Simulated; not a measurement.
Species: neutral americium. Configuration: [Rn] 5f5.75 6d1.25 7s2 (fractional occupations, a model configuration).

All-electron calculation, Dirac Kohn-Sham, BLYP, spin-unpolarised, spherical densities, finite nucleus; open shells are shared between the two j in proportion to 2j + 1; Fermi nuclear charge, rms radius 5.9048 fm. Program: a radial shooting solver on a logarithmic mesh with Libxc functionals.

Energy parts (eV):
total: -829872.92
kinetic: 1033031.92
electron-nucleus: -2156809.57
Hartree: 307760.35
exchange-correlation: -13855.62

Orbitals (lengths in bohr, moments of r in powers of bohr; <r^-3> diverges for s and p1/2):
orbital     occ.  eigenvalue (eV)  <r^-3>   <1/r>
1s1/2          2        -125092.4       -   129.8
2s1/2          2        -23656.23       -   33.07
2p1/2          2        -22866.55       -   33.08
2p3/2          4        -18371.45   39740   23.66
3s1/2          2        -6036.545       -   11.99
3p1/2          2        -5669.999       -   11.91
3p3/2          4        -4625.607    9996   9.417
3d3/2          4        -4040.303    1785   9.321
3d5/2          6        -3832.228    1347   8.834
4s1/2          2        -1569.636       -   5.146
4p1/2          2        -1401.488       -   5.040
4p3/2          4        -1124.761    2685   4.183
4d3/2          4        -856.0200   453.0   4.007
4d5/2          6        -805.6585   332.3   3.835
4f5/2          6        -451.9149   83.73   3.581
4f7/2          8        -438.4276   78.03   3.517
5s1/2          2        -356.4565       -   2.309
5p1/2          2        -289.2746       -   2.199
5p3/2          4        -221.0288   659.4   1.877
5d3/2          4        -122.0700   93.57   1.657
5d5/2          6        -111.8633   67.57   1.592
5f5/2    2.46429          -7.2021   8.317   1.071
5f7/2    3.28571          -5.9348   7.505   1.040
6s1/2          2         -54.1562       -  0.9759
6p1/2          2         -34.2513       -  0.8663
6p3/2          4         -23.0360   102.2  0.7265
6d3/2        0.5          -2.5540   5.733  0.4380
6d5/2       0.75          -1.9678   3.689  0.4042
7s1/2          2          -4.4321       -  0.3266

The highest occupied level is 6d5/2 at -1.968 eV. The electron density at the nucleus is 7.886e+06 e/bohr^3.

The calculation behind this took 0.2 s of wall time on one thread (processor not recorded).
